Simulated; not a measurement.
## A barrier at the coupled-cluster level

Start structure (SiN$_{2}$H$_{8}$Cl$_{2}$, singlet), relaxed at PBE0-D4/def2-TZVP:

Si1  (-0.449, 1.055, 1.091)
H2  (-1.052, -0.147, 1.687)
Cl3  (-1.967, 0.973, -0.598)
Cl4  (1.219, 1.050, 2.547)
H5  (-0.784, 2.463, 1.346)
H6  (0.670, -0.260, -0.582)
N7  (0.816, 0.740, -0.256)
H8  (-0.022, -2.517, -0.282)
N9  (-0.037, -1.816, -1.014)
H10  (0.629, 1.342, -1.054)
H11  (1.760, 0.873, 0.097)
H12  (0.212, -2.274, -1.882)
H13  (-0.995, -1.482, -1.099)
(Å)

The step: SiH₂Cl₂ ([Cl][SiH2][Cl]) + NH₃ + NH₃ → SiNH₃Cl₂ ([NH2][SiH]([Cl])[Cl]) + NH₃ + H₂; bonds formed: H2–H8, H6–N9; dative contacts that become bonds: Si1–N7; bonds broken: Si1–H2, H6–N7, H8–N9. Computed with an electronic-structure code (basis: def2-TZVPP and def2-QZVPP); correlated methods freeze the cores. Extrapolation: Hartree–Fock as exp(−7.88 √X), correlation as X^−2.97. Energies below are by CCSD(T) at an estimated basis limit (MP2 extrapolated from triple and quadruple zeta, plus CCSD(T) − MP2 in triple zeta).

(1) What are the electronic barrier and the energy of the step, from the start structure to the end structure? (To be estimated.)

No T1 diagnostic of these runs exceeds 0.010.

Results:

(1) The calculation gives: Barrier 1.272 eV; step energy -0.260 eV (downhill); reverse barrier, their difference, 1.532 eV. Barrier and step energy count from the start structure, the reverse barrier from the end structure.

The saddle point: One imaginary mode of 520i cm⁻¹.
| pair | start (Å) | saddle (Å) | end (Å) |
| --- | --- | --- | --- |
| Si1–N7 | 1.88 | 1.75 | 1.68 |
| H2–H8 | 3.25 | 1.06 | 0.75 |
| H6–N9 | 1.76 | 1.02 | 1.01 |
| Si1–H2 | 1.47 | 1.68 | 3.87 |
| H6–N7 | 1.06 | 2.41 | 3.65 |
| H8–N9 | 1.01 | 1.24 | 3.43 |

Zero-point energy (harmonic, PBE0-D4): ZPE is 2.663 eV at the start and 2.544 eV at the saddle, so the barrier goes from 1.272 to 1.153 eV.

Labels in which every atom is bracketed show which atoms are joined, not bond orders.

For scale, one of the runs: CCSD(T)/def2-TZVPP, 300 basis functions, launched by `dft run in.yaml --threads 8 --pin off --events-out ev --progress --plain --max-ram 19148MiB`. Time: 4 min of wall clock on 8 CPU threads of an Intel Xeon; the host was shared. Peak host memory: 9.9 GiB.
